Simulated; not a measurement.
The numbers below are computed, except where a source is named.
P3+, configuration [He] 2s2 2p5 3s2 3p1 (not the ground configuration).

Code: a radial shooting solver on a logarithmic mesh with Libxc functionals. Model: scalar-relativistic Kohn-Sham, LDA (Slater exchange, Perdew-Wang correlation), spin-polarised, spherical densities, finite nucleus; open shells are filled with parallel spins first; Fermi nuclear charge, rms radius 3.1889 fm.

Energy parts (eV):
| part | energy |
|---|---|
| total | -9078.791 |
| kinetic | 9102.307 |
| electron-nucleus | -21051.916 |
| Hartree | 3413.871 |
| exchange-correlation | -543.053 |

Orbitals (lengths in bohr, moments of r in powers of bohr):
| orbital | occ. | eigenvalue (eV) | <r^4> |
|---|---|---|---|
| 1s up | 1 | -2151.206 | 0.0005448 |
| 1s down | 1 | -2148.854 | 0.0005429 |
| 2s up | 1 | -234.9015 | 0.1680 |
| 2s down | 1 | -231.3060 | 0.1707 |
| 2p up | 3 | -188.1607 | 0.1532 |
| 2p down | 2 | -184.0736 | 0.1575 |
| 3s up | 1 | -51.1856 | 12.12 |
| 3s down | 1 | -49.4160 | 12.70 |
| 3p up | 1 | -40.4233 | 17.28 |
| 3p down | 0 | -38.7376 | 18.55 |

The highest occupied level is 3p up at -40.423 eV. The spin density at the nucleus is -0.222 e/bohr^3 (1s -1.381, 2s 0.940, 3s 0.218). The electron density at the nucleus is 2392 e/bohr^3 (large components only). Summed over all electrons, <r^2> = 10.94 bohr^2, which gives a Langevin (diamagnetic) susceptibility term of -8.66 x 10^-6 cm^3/mol. The density falls to 0.001 e/bohr^3 at r = 3.15 bohr. Spin moment in Bohr magnetons: 2.

The calculation behind this needed 0.09 s on one thread (processor not recorded).
